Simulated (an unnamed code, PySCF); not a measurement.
Sn(H)(NMe2) (C₂H₇NSn), SMILES C[N](C)[SnH] (connectivity only; charge and spin as stated), neutral, multiplicity 1. Atoms are numbered in the order given.

```xyz
11

Sn     0.0304    -0.8863     0.0000
H     -1.7662    -0.9683     0.0000
N     -0.0110     1.1783     0.0000
C      1.2187     1.9439     0.0000
C     -1.1898     2.0191     0.0000
H      1.2916     2.6023     0.8895
H      1.2916     2.6023    -0.8895
H      2.0978     1.2805     0.0000
H     -1.2149     2.6820    -0.8893
H     -1.2149     2.6820     0.8893
H     -2.1029     1.4092     0.0000
```

Geometry: B3LYP-D3(BJ)/def2-SVP. The structure was generated by enumeration; whether it is a known compound was not checked. The def2 effective core potentials stand for the cores of Sn; spin–orbit coupling is left out.

Vertical ionisation energy (IE) and electron affinity (EA) in eV. Rows of orbital energies are one-electron estimates. Where ΔSCF, EOM or ADC give a negative EA the extra electron is unbound and the value depends on the basis.

| level | IE | EA |
|---|---|---|
| −ε(HOMO), −ε(LUMO), ωB97X/def2-TZVP (PySCF) | 8.59 | 0.27 |
| −ε(HOMO), −ε(LUMO), PBE/def2-TZVP (PySCF) | 5.29 | 2.67 |
| ΔSCF, CAM-B3LYP/def2-SVPD (unnamed code), final states of multiplicity 2 and 2 | 8.10 | 0.35 |
| ΔSCF, PBE/def2-SVPD (unnamed code), final states of multiplicity 2 and 2 | 8.06 | 0.22 |

Question: What vertical singlet–triplet gap does ΔSCF give with CAM-B3LYP/def2-SVPD (unnamed code) and with PBE/def2-SVPD (unnamed code)? (An estimate is asked for; the answer gives what the named calculation found.)

Answer: 2.54 and 2.38 eV (triplet above singlet where positive).
